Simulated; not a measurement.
Harmonic frequencies (cm⁻¹) at PBE0-D4/def2-TZVP from the program: 79, 186, 359, 382, 550, 597, 883, 1000, 1035, 1128, 1220, 1269, 1392, 1478, 1777, 3060, 3132, 3532.

Each molecule was computed in one conformer, which needn't be the lowest.

(1) Which molecule is it?
A. `C[SiH]1[AlH][Se]1`
B. `BC(=O)C=S`
C. `N=C(Br)CF`
D. `O[SiH2][AlH][Cl]`

## Answers

(1) C.

Wall times of runs on species here: PBE0-D4/def2-TZVP vibrational analysis (4 runs), 79 s to 2.4 min each. They ran on 2 to 4 threads of various AMD EPYC and Arm Neoverse processors (where recorded). Some shared hosts; development build.
